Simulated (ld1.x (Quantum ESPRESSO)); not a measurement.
# Logarithmic derivatives: Ce (Z = 58), ultrasoft

cerium (Ce), ultrasoft, made with ld1.x (Quantum ESPRESSO) 7.5 (revPBE, scalar-relativistic). Core [Kr] 4d10, reference 4f1 5s2 5p6 5d1 6s0 6p0 (charge +2). Waves: 5s (bound): rcut 2.40, rcutus 2.60 bohr; 6s (bound, empty): rcut 2.40, rcutus 2.60 bohr; 5p (bound): rcut 2.20, rcutus 2.95 bohr; 6p (bound, empty): rcut 2.20, rcutus 2.95 bohr; 5d (bound): rcut 2.60, rcutus 3.40 bohr; 5d channel at -0.4 Ry: rcut 2.60, rcutus 3.40 bohr; 4f (bound): rcut 1.50, rcutus 2.05 bohr; 4f channel at -0.1 Ry: rcut 1.50, rcutus 2.05 bohr. Local part: all-electron potential smoothed inside 2.00 bohr (lloc = -2). Core correction: a·sin(br)/r model core inside 1.00 bohr. Augmentation charge: PSQ, inside the norm-conserving radii.

The phase is arctan(r·u′/u) with u = r·R(r), unwrapped; energies in Ry, scanned from -6 to 5 Ry. A pole is an energy at which the radial function vanishes at the test radius. The pseudo phase is shifted by a multiple of π to meet the all-electron one at the reference energy, and phase errors are pseudo minus all-electron; the curves can meet again beyond the range given. Levels narrower than the energy grid can be missing from the lists of poles.

For each channel, where are the poles, and over which energies does the pseudopotential scatter like the atom?

| channel | radius (bohr) | reference energy (Ry) | poles, all-electron | poles, pseudo | unbroken range about the reference energy with phases within 0.05 rad | phase error 1 Ry above the reference energy (rad) |
| --- | --- | --- | --- | --- | --- | --- |
| s | 3.70 | -1.00 | -3.90, 0.18 | -3.90, 0.16, 2.93 | below 1.2 | -0.003 |
| p | 3.70 | -0.74 | -2.60, 1.02 | -2.60, 1.11 | below 2.2 | +0.006 |
| d | 3.70 | -1.09 | -0.81, 2.58 | -0.82, 2.43 | below 0.5 | -0.001 |
| f | 3.70 | -1.33 | -1.32, 1.17, 4.84 | -1.32, 1.18 | below 2.3 | +0.000 |

The ghost test of this file was not conclusive. Its overlap operator is not positive definite in a basis up to 400 Ry (lowest eigenvalue d -0.45), so the file is unfit for use: the generalised eigenproblem breaks down once the basis is large enough, and its test numbers describe a broken file.

Phases in the p channel:

```csv
E (Ry),all-electron,pseudo
-6.00,1.446,1.446
-5.48,1.439,1.439
-4.96,1.429,1.429
-4.44,1.417,1.417
-3.92,1.401,1.401
-3.40,1.375,1.376
-2.88,1.295,1.296
-2.36,-1.747,-1.746
-1.84,-1.836,-1.835
-1.32,-1.966,-1.965
-0.80,-2.420,-2.420
-0.28,-4.070,-4.066
0.24,-4.538,-4.532
0.76,-4.671,-4.663
1.28,-4.747,-4.732
1.80,-4.812,-4.785
2.32,-4.900,-4.838
2.84,-5.109,-4.912
3.36,-6.392,-5.052
3.88,-7.514,-5.501
4.40,-7.698,-6.964
4.92,-7.771,-7.504
```

The calculation behind this took 3 s of wall time on one thread (processor not recorded).
